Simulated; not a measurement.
U85+, 7 electrons, occupied as [He] 2s2 2p3. Method: scalar-relativistic Kohn-Sham, r2SCAN, spin-polarised, spherical densities, finite nucleus; open shells are filled with parallel spins first (spin-orbit coupling, left out, can overturn this in heavy ions); meta-GGA in the generalised Kohn-Sham scheme; Fermi nuclear charge, rms radius 5.8571 fm; computed with a radial shooting solver on a logarithmic mesh with Libxc functionals. Some entries of the table are withheld. Estimate them.

orbital,occ.,eigenvalue (eV),<1/r> (bohr^-1),r(max) (bohr)
1s up,1,-126460.1,122.7,(1)
1s down,1,-126359.5,122.8,(2)
2s up,1,-31108.17,(3),0.04758
2s down,1,-30947.82,(4),0.04765
2p up,3,-27539.59,24.86,(5)
2p down,0,-27353.10,24.79,(6)

Answer. 
(1) 1s up r(max) (bohr): 0.008122
(2) 1s down r(max) (bohr): 0.008119
(3) 2s up <1/r> (bohr^-1): 29.75
(4) 2s down <1/r> (bohr^-1): 29.64
(5) 2p up r(max) (bohr): 0.04033
(6) 2p down r(max) (bohr): 0.04044

Timing: the run behind this took 0.06 s of wall time on one thread (processor not recorded).
